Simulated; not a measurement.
A structure relaxed at r2SCAN-D4/def2-SVP, charge 0, singlet:

```csv
atom,x (Å),y (Å),z (Å)
Zr1,0.2236,-0.4567,-0.1109
C2,0.4501,2.0250,-0.6638
C3,1.0487,1.3301,-1.7422
C4,2.2139,0.6782,-1.2537
C5,2.3391,0.9812,0.1252
C6,1.2421,1.7993,0.4999
H7,-0.4549,2.6315,-0.7142
H8,0.6668,1.2669,-2.7610
H9,2.8728,0.0362,-1.8388
H10,3.1241,0.6290,0.7953
H11,1.0536,2.2006,1.4969
C12,-1.6725,-1.7676,1.0041
C13,-2.2348,-1.2009,-0.1667
C14,-2.2357,0.2104,-0.0191
C15,-1.6956,0.5138,1.2646
C16,-1.3446,-0.7062,1.8915
H17,-1.4908,-2.8266,1.1890
H18,-2.5847,-1.7459,-1.0442
H19,-2.6051,0.9307,-0.7507
H20,-1.5787,1.5112,1.6900
H21,-0.8697,-0.8182,2.8661
O22,0.2330,-1.4725,-1.8304
H23,-0.2440,-2.3036,-1.9369
O24,1.2986,-1.6562,1.0698
H25,2.2447,-1.7895,0.9403
```

(1) Give its formula, name or SMILES and point group.

(2) Summarise the bond lengths by kind (pairs closer than 1.2 times the sum of covalent radii, bridged metal pairs left out).

Results:

(1) ZrCp2(OH)2 (C10H12O2Zr). Point group C2 (tolerance 0.1 Å).

(2) 10 × C–C 1.42 to 1.43 Å; 10 × C–Zr 2.55 to 2.57 Å; 2 × O–Zr 2.00 Å; 10 × C–H 1.09 Å; 2 × H–O 0.96 Å. The metal has 12 neighbours: C 2.55 Å, C 2.56 Å, C 2.56 Å, C 2.57 Å, C 2.55 Å, C 2.56 Å, C 2.57 Å, C 2.55 Å, C 2.55 Å, C 2.56 Å, O 2.00 Å, O 2.00 Å.

In the def2 sets Zr takes a core potential; there is no spin–orbit coupling. The relaxation made no stability test and no search for a lower SCF solution.

The r2SCAN-D4/def2-SVP relaxation behind this (25 atoms in its input) took 72 s of wall time on 4 threads of Arm Neoverse V1. Launch command: `dft run in.yaml --threads 4 --pin off --events-out ev --progress --plain --max-ram 6963MiB`. The host was shared with other jobs. The program was a development build.
